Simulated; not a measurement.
Input:

Input:
```yaml
crystal:
  periodic: [false, false, false]
  atoms:
    - {symbol: F, position_ang: [-0.00000000, -0.00000000, -2.39460935]}
    - {symbol: Be, position_ang: [-0.00000000, -0.00000000, -1.02112806]}
    - {symbol: Be, position_ang: [0.00000000, 0.00000000, 1.02112806]}
    - {symbol: F, position_ang: [0.00000000, 0.00000000, 2.39460935]}
basis:
  gaussian:
    orbitals: def2-TZVP
magnetization: {spin_polarized: false}
correlation: {method: mp2, electrons: outside_noble_gas}
relax: {f_tol: 0.003, max_steps: 100}
```

Task: Predict the final energy.

Result: -228.98007 Eh (MP2/def2-TZVP). The basis has 100 functions.
